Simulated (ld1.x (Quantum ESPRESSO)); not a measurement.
# Configuration tests for Tc (ultrasoft)

```json
{"Element": "technetium", "Generator": "ld1.x (Quantum ESPRESSO) 7.5", "Type": "ultrasoft", "Functional": "LDA (PZ)", "Relativity": "scalar-relativistic", "Frozen core": "[Ar] 3d10 4s2", "Valence charge": "13", "Reference configuration": "4p6 4d5 5s2 5p0", "Partial waves": "5s (bound): rcut 2.35, rcutus 2.60 bohr; 5s channel at 4.7 Ry: rcut 2.35, rcutus 2.60 bohr; 4p (bound): rcut 1.70, rcutus 1.85 bohr; 5p (bound, empty): rcut 1.70, rcutus 1.85 bohr; 4d (bound): rcut 1.80, rcutus 2.25 bohr; 4d channel at -0.15 Ry: rcut 1.80, rcutus 2.25 bohr", "Local potential": "all-electron potential smoothed inside 1.65 bohr (lloc = -1)", "Core correction": "a·sin(br)/r model core inside 1.05 bohr", "Augmentation charge": "PSQ, inside the norm-conserving radii"}
```

Energies are relative to the spin-unpolarised reference configuration 4p6 4d5 5s2 5p0; without spin polarisation the order of configurations can differ from experiment. Spin-polarised rows fill each open shell by Hund’s rule, majority spin first.

Its overlap operator is not positive definite in a basis up to 400 Ry (lowest eigenvalue p -0.23), so the file is unfit for use: the generalised eigenproblem breaks down once the basis is large enough, and its test numbers describe a broken file.

```csv
valence configuration,charge,ΔE all-electron (eV),error AE − PS (meV)
4p6 4d5 5s1 5p0,+1,8.432,-1.5
4p6 4d5 5s0 5p0,+2,23.634,-6.9
4p6 4d4 5s0 5p0,+3,52.562,-15
4p6 4d5 5s0 5p2,0,7.895,-18
4p6 4d3 5s0 5p0,+4,94.794,+20
4p6 4d4 5s2 5p1,0,6.603,+1.2
4p6 4d5.5 5s1.5 5p0,0,-0.597,-2.3
4p6 4d5 5s2 5p0 (spin-polarised),0,-3.495,+358
4p6 4d5 5s1 5p0 (spin-polarised),+1,3.832,+360
```

Levels in the configuration 4p6 4d3 5s0 5p0:

```json
{"level": "4p", "all-electron (eV)": "-90.630", "pseudo (eV)": "-90.369"}
{"level": "4d", "all-electron (eV)": "-49.310", "pseudo (eV)": "-49.218"}
```

Note: ghost state, extra bound levels that the all-electron valence spectrum of the same l lacks: s at -66.1 eV (p not tested). A true bound ghost makes a file unfit for plane-wave use.

Timing: the calculation behind this took 2.5 s of wall time on one thread (processor not recorded).
